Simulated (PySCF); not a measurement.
## Electron correlation in Fr(76+) (francium, charge +76)

[Ne] 3s1, 2S determinant. Calculation: PySCF 2.14, in an even-tempered Gaussian basis (16 s from 26 bohr⁻², ratio 2.5; 12 p from 34 bohr⁻², ratio 2.5; 4 d from 120 bohr⁻², ratio 2.7; 4 f from 180 bohr⁻², ratio 2.7); the spin-free X2C one-electron Hamiltonian (Gaussian nucleus). Frozen: 1s2; 9 electrons correlated; the 16 highest virtual orbitals of each spin left out.

| level | correlation energy (mhartree) |
| --- | --- |
| CCSD | -376.30 |
| (T) | -0.04 |
| CCSD(T) | -376.34 |

Diagnostics: T1 = 2.7e-05, D1 = 0.0001, largest double amplitude 0.001.

Cost of the coupled-cluster step: about 22 core-seconds, for 9 correlated electrons.

At this charge the one-electron X2C treatment keeps the bare 1/r₁₂, with no two-electron picture change or Breit term. The effect here is smaller than on the frozen 1s shell; and a scalar Hamiltonian misses the large spin-orbit splitting of the p shells, which matters for ns² → np² pairs.
